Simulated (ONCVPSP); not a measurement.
# What one change does to a pseudopotential (protactinium (Pa), ONCV)

protactinium (Pa), optimised norm-conserving Vanderbilt (ONCV), made with ONCVPSP 4.0.1 (PW91, non-relativistic). Core [Rn], reference 5f2 6d1 7s2. Waves: 7s: rc 4.00 bohr, ncon 5, nbas 10, qcut 1.5 1/bohr, 3 projectors, debl 1.9 Ha; p scattering state at 0.27 Ha: rc 4.20 bohr, ncon 4, nbas 8, qcut 2 1/bohr, 2 projectors, debl 2.4 Ha; 6d: rc 2.75 bohr, ncon 3, nbas 7, qcut 3.8 1/bohr, 2 projectors, debl 1.3 Ha; 5f: rc 1.45 bohr, ncon 4, nbas 8, qcut 9.9 1/bohr, 2 projectors, debl 1.6 Ha. Local part: polynomial inside 1.05 bohr (lpopt 3, dvloc0 0 Ha). Core correction: none.

In the p channel the program set the typed energies aside and used 0.050, 2.450 Ha.

Change: d: rc 2.54.

Cutoffs: the cutoffs (Ha) at which the residual kinetic energy of the hardest occupied pseudo-wave falls to 1 and 0.1 mHa per electron; they do not see the model core or the augmentation charge, which bear on the density cutoff. Errors are all-electron minus pseudo energies relative to the spin-unpolarised reference configuration.

Task: How do hardness, ghosts and transferability respond?

Result: The potential gets neither clearly harder nor softer (43 Ha and 50 Ha → 43 Ha and 50 Ha); both files keep a bound ghost (p, s); the errors of the 3 common tests hardly move.

| quantity | base | changed |
| --- | --- | --- |
| cutoff, loose | 43 Ha | 43 Ha |
| cutoff, tight | 50 Ha | 50 Ha |
| loose cutoff by channel | s 1.1 Ha, d 4.7 Ha, f 43 Ha | s 1.1 Ha, d 4.6 Ha, f 43 Ha |
| bound ghosts | s, p | s, p |
| GHOST(+) flags under 300 eV | s at 11.3 eV, d at 32.4 eV | s at 11.3 eV, d at 34.4 eV |
| tests with a reliable result | 3 of 4 | 3 of 4 |
| error for 5f2 6d1 7s1, meV [ΔE 5.58 eV] | -4.8 | -4.8 |
| error for 5f2 6d1 7s0, meV [ΔE 15.76 eV] | +150 | +150 |
| error for 5f2 6d0 7s0, meV [ΔE 34.71 eV] | +634 | +637 |
| s: phases at 4.06 bohr within 0.05 rad from the reference energy up to (Ha; the scan ends near 5) | 0.4 | 0.4 |
| p: phases at 4.26 bohr within 0.05 rad from the reference energy up to (Ha; the scan ends near 5) | 0.6 | 0.6 |
| f: phases at 1.47 bohr within 0.05 rad from the reference energy up to (Ha; the scan ends near 5) | 4.8 | 4.8 |

 A true bound ghost makes a file unfit for plane-wave use even where its test errors are small: the radial tests pick states by their node count and pass the ghost by.

Run times: of two timed runs behind this, the shorter took 11 s of wall time and the longer 12 s, on one thread (processor not recorded).
